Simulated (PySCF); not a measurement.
C$_{5}$H$_{11}$N$_{2}$, doublet, at a GFN2-xTB geometry.

Input for PySCF:
```python
from pyscf import gto, scf, dft

mol = gto.Mole()
mol.atom = '''
    C     2.41891842    0.90279200    0.44617353
    C     1.31016557   -0.03311675    0.07904435
    N     1.61308176   -1.19552830   -0.40252968
    N     0.08744570    0.43402249    0.10973355
    C    -1.13411780   -0.27760799    0.11596649
    C    -2.11824686    0.53318977    0.97362400
    C    -1.68838778   -0.41968557   -1.30880742
    H     2.50319489    0.94925091    1.53059149
    H     3.35377624    0.53920297    0.03192811
    H     2.20157701    1.90045636    0.07604137
    H     0.85622260   -1.84755861   -0.56821859
    H    -1.02447827   -1.27970132    0.57083814
    H    -2.22848735    1.53075475    0.55779028
    H    -1.74550099    0.61839014    1.99106537
    H    -3.08624921    0.03982254    0.98888246
    H    -2.65309785   -0.92048064   -1.28293733
    H    -1.80769702    0.56344866   -1.75631800
    H    -1.00294173   -0.99647408   -1.92609609
'''
mol.basis = 'sto-3g'
mol.spin = 1
mol.verbose = 4
mol.build()

mf = dft.UKS(mol)
mf.xc = 'wb97x'
mf.grids.atom_grid = (99, 590)
mf.grids.prune = None
mf.kernel()
```

### Question
What does this run give for the <S^2>, Mulliken (on the basis functions themselves) charges in atom order, HOMO energy, nuclear repulsion energy, number of basis functions?

### Answer

```
Property                                                                                                                                                                                                                                    Result
------------------------------------------------------------------  ------------------------------------------------------------------------------------------------------------------------------------------------------------------------------
<S^2>                                                                                                                                                                                                                                        0.802
Mulliken (on the basis functions themselves) charges in atom order  C1 -0.23, C2 0.16, N3 -0.30, N4 -0.22, C5 0.02, C6 -0.22, C7 -0.22, H8 0.09, H9 0.10, H10 0.09, H11 0.17, H12 0.06, H13 0.09, H14 0.08, H15 0.08, H16 0.08, H17 0.09, H18 0.08
HOMO energy                                                                                                                                                                                                                               -6.24 eV
nuclear repulsion energy                                                                                                                                                                                                               306.8862 Eh
number of basis functions                                                                                                                                                                                                                       46
```

These values belong to the state on which the SCF converged, which isn't shown to be the lowest.
